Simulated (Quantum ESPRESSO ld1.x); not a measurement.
The numbers below are computed, except where a source is named.
Problem. The aim is the curium ion Cm2+ in [Rn] 5f8. This ld1.x (Quantum ESPRESSO 7.5) run was made with `OMP_NUM_THREADS=1 ld1.x < ld1.in > ld1.out`. Can the result be used? Name any fault.

```
 &input
    zed=0.0,
    iswitch=1,
    rel=0,
    dft='PBE',
    config='[Rn] 5f8',
    verbosity='high',
    prefix='ld1',
    max_out_wfc=37,
    file_charge='ld1.rho',
 /
```

Output (excerpt):

```
     Program LD1 v.7.5 starts

WARNING: Atom    not found
```

Solution. No (crashed). The line at issue: zed=0.0. A zed of zero is read as not set; no element symbol is given either, so there is no nucleus and the run dies. The sound input gives -28396.697 hartree.

Of two timed runs behind this (1 unconverged or failed), the shorter lasted 0.86 s of wall time and the longer 0.9 s, on one thread of Intel Xeon at 2.6 GHz. The hosts were shared with other jobs.
